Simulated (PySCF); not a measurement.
## Structure from NMR data

An unknown has the formula C$_{4}$H$_{10}$OSi$_{2}$. Its calculated NMR data are:

1H NMR (400 MHz, computed): δ 5.10 (q, 2H), 3.44 (t, 3H), 2.07 (m, 1H), 1.97 (m, 2H), 0.75 (m, 2H).

13C{1H} NMR (computed): δ 55.2 (C), 34.6 (CH2), 3.0 (CH).

All values are calculated (PySCF 2.14.0 with density-fitted response routines): NMR shieldings at PBE0/pcSseg-1/GIAO, coordinates at the GFN2-xTB level. No relativistic terms, a single conformation, no solvent, rapidly exchanging positions averaged.

Chemical shifts δ = σref − σ; 1H (σ = 31.72 ppm) and 13C (σ = 186.93 ppm) against TMS, all at this level.

Which of these isomers gave the spectra?
A. C#C[Si@@H](C)O[SiH2]C
B. C=C[C@@H]1C[Si@@H](O)[SiH2]1
C. [SiH3][SiH2]O[C@]12C[C@H]1C2

Answers

C. 

- The formula gives 2 degrees of unsaturation (2 rings in the answer).
- 3 carbon signals for 4 carbons: some carbons are equivalent by symmetry or fast rotation.
- Carbon types of the structure: 1 × C, 1 × CH, 2 × CH2, leaving 5 H on heteroatoms.
- δC 55.2, 34.6, 3.0: three-membered-ring carbon.
- δH 5.10: hydrogen on a silicon bonded to O, Si.
- δH 3.44: hydrogen on a silicon bonded to Si.
- δH 2.07, 1.97, 0.75: hydrogen on a three-membered-ring carbon.

The others: C#C[Si@@H](C)O[SiH2]C would give 4 carbon signals, not 3; C=C[C@@H]1C[Si@@H](O)[SiH2]1 would give 4 carbon signals, not 3.

Shifts are as computed. Against solution values, carbons near 30 ppm lie about +3 ppm off and those near 130 ppm about +5 ppm. Of 1211 compounds with measured shifts, 218 miss one by over three times the rms of a fit or turn the order of signals round; such compounds aren't used in these exercises. Multiplicities follow the n + 1 count of equivalent neighbours, as no J values were calculated; m marks all less simple cases, F and P coupling included.

Timing: 3 timed runs behind this (PBE0/pcSseg-1 NMR shielding; inputs of 17 atoms) took 33 s to 1.8 min of wall time each, on one thread of Arm Neoverse V2 or Intel Xeon at 2.5 GHz. The hosts were shared with other jobs.
